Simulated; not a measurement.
Results at the PBE0-D4/def2-TZVP geometry: HOMO–LUMO gap (PBE/def2-TZVPP) 5.18 eV; LUMO energy (PBE/def2-TZVPP) -1.53 eV; HOMO–LUMO gap (B3LYP/def2-TZVPP) 6.95 eV.

Each molecule was computed in one conformer, which needn't be the lowest.

**Question.** Which molecule gave them?
A. `O[SiH](F)O[SiH2]F`
B. `O[Si@H](F)[Si@@H](O)F`
C. `[OH][GeH2][CH2][GeH2][OH]`
D. `F[SiH2]/C=C\[SiH2]F`

**Answer.** B. The others give `[OH][GeH2][CH2][GeH2][OH]`: 5.42, -0.92, 7.30; `O[SiH](F)O[SiH2]F`: 7.37, -0.49, 9.24; `F[SiH2]/C=C\[SiH2]F`: 4.82, -2.34, 6.51.

B3LYP here is the variant with VWN-RPA as its local correlation; programs differ in this.

Wall time of a run on species here: PBE0-D4/def2-TZVP vibrational analysis, 2.1 min. It ran on 4 threads of AMD EPYC 7B13. Shared host; development build.
